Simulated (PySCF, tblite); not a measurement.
Isomers of [C5H9NO2]+ (charge +1 and doublet state). Method: GFN2-xTB as coded in tblite; computed harmonic values from a numerical Hessian at the method's own geometry, unscaled. Against measured fundamentals such values can be off by several per cent, at times by over 20. One conformer each. Open shells enter through the occupations alone, without spin polarisation, and single modes of such species can be off by tens of per cent.

Electronic energies: B3LYP/pcH-1 single points on the GFN2-xTB geometries (PySCF, gas phase).

```
                   SMILES  electronic energy, lowest = 0 (kcal/mol)
    NC(=[O+])[C@@H]1CCOC1                                       0.0
   CNC(=[O+])[C@@H](C)C=O                                       1.7
CO[C@@H]1C[C@H]1C(N)=[O+]                                       9.1
```

Task: How do GFN2-xTB zero-point energies change the relative energies?

Result: 
```csv
SMILES,ZPE (kcal/mol),of it from modes above 1550 cm⁻¹,electronic (kcal/mol),"with ZPE, lowest = 0 (kcal/mol)",lowest mode (cm⁻¹),rings
NC(=[O+])[C@@H]1CCOC1,85.5,41.4,0.0,0.4,55,1
CNC(=[O+])[C@@H](C)C=O,83.3,43.5,1.7,0.0,52,0
CO[C@@H]1C[C@H]1C(N)=[O+],84.0,42.5,9.1,8.1,50,1
```

The zero-point energies span 2.2 kcal/mol, from `CNC(=[O+])[C@@H](C)C=O` to `NC(=[O+])[C@@H]1CCOC1`. With it `CNC(=[O+])[C@@H](C)C=O` becomes the lowest.

Task: And how do the electronic energies of GFN2-xTB itself compare?

Result: `NC(=[O+])[C@@H]1CCOC1` 0.0; `CNC(=[O+])[C@@H](C)C=O` 18.1; `CO[C@@H]1C[C@H]1C(N)=[O+]` 16.0 kcal/mol, lowest = 0. Against the energies above, taken from the same isomer `NC(=[O+])[C@@H]1CCOC1`, the largest difference is 16.4 kcal/mol.

Task: What do entropy and thermal enthalpy add at 298.15 K and 1 bar (rigid rotor, harmonic oscillator, one conformer each)?

Result: 
| SMILES | point group | symmetry number | S (cal/(mol K)) | H − H(0) (kcal/mol) | ZPE + H − H(0) − TS (kcal/mol) |
| --- | --- | --- | --- | --- | --- |
| NC(=[O+])[C@@H]1CCOC1 | C1 | 1 | 90.3 | 5.65 | 64.2 |
| CNC(=[O+])[C@@H](C)C=O | C1 | 1 | 96.6 | 6.64 | 61.2 |
| CO[C@@H]1C[C@H]1C(N)=[O+] | C1 | 1 | 96.7 | 6.42 | 61.6 |

S holds R ln(2S + 1) for the spin.

Wall time of the runs with 17 atoms in the input: PySCF (3 runs), 56 to 93 s each. They ran on one thread of Arm Neoverse V2 or Intel Xeon 6975P-C. The times give a sense of scale. The hosts were shared, so the times are rough.
